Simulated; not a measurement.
The berkelium ion Bk50+, configuration [Kr] 4d10 4f1 (the NIST ground configuration). All-electron calculation, scalar-relativistic Kohn-Sham, LB94 model potential, spin-polarised, spherical densities, finite nucleus; open shells are filled with parallel spins first (spin-orbit coupling, left out, can overturn this in heavy ions); Fermi nuclear charge, rms radius 5.82 fm (estimated from 0.836 A^(1/3) + 0.57 fm). Program: a radial shooting solver on a logarithmic mesh with Libxc functionals.

Radial electron density D(r) = 4 pi r^2 rho(r):

```
   r/bohr * D(r) (the largest magnitude, 194, reaches the edge; | marks zero)
 0.001257 |          *
 0.001417 |            *
 0.001611 |             *
 0.001831 |                *
 0.002081 |                  *
 0.002365 |                    *
 0.002688 |                       *
  0.00303 |                          *
 0.003444 |                             *
 0.003914 |                               *
 0.004449 |                                  *
 0.005056 |                                    *
 0.005701 |                                      *
 0.006479 |                                       *
 0.007364 |                                       *
  0.00837 |                                       *
 0.009513 |                                       *
  0.01073 |                                     *
  0.01219 |                                    *
  0.01385 |                                   *
  0.01575 |                                  *
   0.0179 |                                   *
  0.02018 |                                     *
  0.02293 |                                        *
  0.02607 |                                            *
  0.02963 |                                                 *
  0.03367 |                                                    *
  0.03827 |                                                      *
  0.04315 |                                                     *
  0.04904 |                                                   *
  0.05574 |                                               *
  0.06335 |                                            *
    0.072 |                                           *
  0.08118 |                                             *
  0.09226 |                                                *
   0.1049 |                                                  *
   0.1192 |                                                 *
   0.1355 |                                          *
   0.1527 |                                  *
   0.1736 |                          *
   0.1973 |                      *
   0.2242 |                       *
   0.2548 |                         *
   0.2873 |                         *
   0.3266 |                     *
   0.3712 |              *
   0.4218 |        *
   0.4794 |   *
   0.5449 |*
   0.6144 *
   0.6983 *
   0.7936 *
    0.902 *
    1.025 *
```

D(r) has 4 maxima, at r = 0.00766, 0.0392, 0.107, 0.270 bohr, and minima at 0.0159, 0.0697, 0.204 bohr, inside which lie 1.83, 10.89, 29.23 electrons.

Timing: the run behind this took 0.28 s of wall time on one thread (processor not recorded).
